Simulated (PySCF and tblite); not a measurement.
Results of a calculation; reference values are marked as such.
5 regioisomers of C5H3FN2O:

```
isomer                                                 SMILES
     A  [O:1]=[CH:2][c:3]1[cH:4][c:5]([F:6])[n:7][cH:8][n:9]1
     B    [O:1]=[CH:2][c:3]1[cH:4][n:5][cH:6][n:7][c:8]1[F:9]
     C  [O:1]=[CH:2][c:3]1[n:4][cH:5][c:6]([F:7])[cH:8][n:9]1
     D  [O:1]=[CH:2][c:3]1[cH:4][n:5][c:6]([F:7])[n:8][cH:9]1
     E  [O:1]=[CH:2][c:3]1[n:4][cH:5][cH:6][c:7]([F:8])[n:9]1
```

Each isomer is a Boltzmann average at 298.15 K over at most 2 conformers: GFN2-xTB geometries, energies PBE0/def2-SVP (IEF-PCM, dichloromethane) (D3(BJ) added where defined), GFN2-xTB thermal terms. Programs: PySCF with density fitting and tblite.

**Question.** Rank the isomers by free energy at 298.15 K.

**Answer.** 
```tsv
isomer	ΔG (kcal/mol)	ΔE, lowest conformer	conformers	largest weight %	rms dipole (D)
D	0.0	0.0	1	100	2.73
A	2.9	3.1	1	100	0.90
B	3.1	3.4	2	81	1.79
E	3.7	4.3	2	62	5.42
C	13.1	13.4	1	100	4.48
```

The search found a single conformer for at least one isomer; other rotamers may be missing.

The run behind this (12 atoms in its input) took 6.5 min of wall time on one thread of Intel Xeon Platinum 8488C, with a peak memory of 0.89 GiB. The host was shared with other jobs, which can slow a run.
